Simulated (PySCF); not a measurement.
CaCl2, charge +1, doublet, geometry from GFN2-xTB (such geometries of metal compounds can be far from the true shape) (a state made from the parent by changing its charge; the spin is typed, not shown lowest); PBE0/cc-pVDZ, IEF-PCM(water) in PySCF.

Starting point, a job that works:

Input for PySCF:
```python
from pyscf import gto, scf, dft, solvent

mol = gto.Mole()
mol.atom = '''
    Ca    0.72174078   -0.85501924    0.54399476
    Cl    0.57022180    0.73206431   -1.27970253
    Cl   -1.41932860    0.27384068    0.63970870
'''
mol.basis = 'cc-pvdz'
mol.charge = 1
mol.spin = 1
mol.verbose = 4
mol.build()

mf = dft.UKS(mol)
mf.xc = 'pbe0'
mf = mf.PCM()
mf.with_solvent.method = 'IEF-PCM'
mf.with_solvent.eps = 78.3553
mf.kernel()
```

It converges to -1597.44825 Eh.

Edit:
```diff
 mf = mf.PCM()
-mf.with_solvent.method = 'IEF-PCM'
+mf.with_solvent.method = 'IEFPCM-SMD'
 mf.with_solvent.eps = 78.3553
```

Problem. What does the program do after this edit?

Solution. The model's name is misspelt. The program stops before any SCF cycle: `RuntimeError: Unknown implicit solvent model: IEFPCM-SMD`.

Edit:
```diff
 mf.with_solvent.method = 'IEF-PCM'
-mf.with_solvent.eps = 78.3553
+mf.with_solvent.eps = 1.78
 mf.kernel()
```

Problem. Predict the outcome of the edited job.

Solution. The optical dielectric constant of water was typed for the static one. The run ends without an error, but with the wrong result: -1597.38721 Eh against -1597.44825 Eh for the correct input (38.30 kcal/mol). Signs: the solvent energy is -0.045 Eh in place of -0.110 Eh; <S^2> gives no hint (0.755 in both runs).
